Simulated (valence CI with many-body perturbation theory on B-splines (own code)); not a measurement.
## Basis-set convergence for Fm XXX

Computed by valence CI with perturbative core correlation (CI+MBPT): three valence electrons over a frozen Dirac-Fock core [Xe] 4f14, radial functions for each j: 7 s, 7 p, 8 d, 6 f, 4 g, 1 h, with the one-electron correlation potential Σ1 (screened to all orders), the two-electron term Σ2, the three-electron term Σ3, Breit, model QED; selected single and double excitations, second order for the rest, scaled by the run's own slope (own B-spline code, finite nucleus).

The last digits are not significant, and no measured levels were compared; by estimate large intervals hold to a few tenths of a per cent, small ones and those within an open d or f shell to about a per cent. Only levels of the ground parity were solved; by the run's estimate the other parity begins above the list, which can be wrong where configurations are misplaced.

The reference run has the lowest level (5d3/2^3) J=3/2 and an ionisation energy of 873.116 eV. Its largest variational space holds 4721 state functions.

Levels are named by their leading jj configuration (3d3/2^4 stands for four electrons in 3d with j = 3/2), which in mixed levels can hold well under half, so a name can repeat and another be missing. Letters in brackets count levels of one name in rising energy.

Changed runs:
A. basis 6 s, 6 p, 5 d, 5 f, 1 g
B. basis 5 s, 5 p, 4 d, 4 f

Excitation energies of the reference run in cm⁻¹, and shifts in cm⁻¹:

```
                    Level  Reference       A       B
(5d3/2^2 5d5/2) J=5/2 [a]     137125    -176    -545
    (5d3/2^2 5d5/2) J=3/2     148801    -128    -111
    (5d3/2^2 5d5/2) J=7/2     159420     -39    +167
    (5d3/2^2 5d5/2) J=9/2     160097    -1.2    +367
    (5d3/2^2 5d5/2) J=1/2     160192     -76    +194
(5d3/2^2 5d5/2) J=5/2 [b]     207513     +97    +877
(5d3/2 5d5/2^2) J=7/2 [a]     293574    -164    -380
    (5d3/2 5d5/2^2) J=9/2     304324    -127     -96
(5d3/2 5d5/2^2) J=3/2 [a]     312586     -80     -36
    (5d3/2 5d5/2^2) J=1/2     318660     -43    +382
(5d3/2 5d5/2^2) J=5/2 [a]     320700     -85    +210
   (5d3/2 5d5/2^2) J=11/2     324578    +0.7    +656
   Ionisation energy (eV)    873.116  -0.047  -0.125
```

Timing: 3 timed runs behind this took 42 to 51 s of wall time each, on one thread of Arm Neoverse V2. The hosts were shared with other jobs.
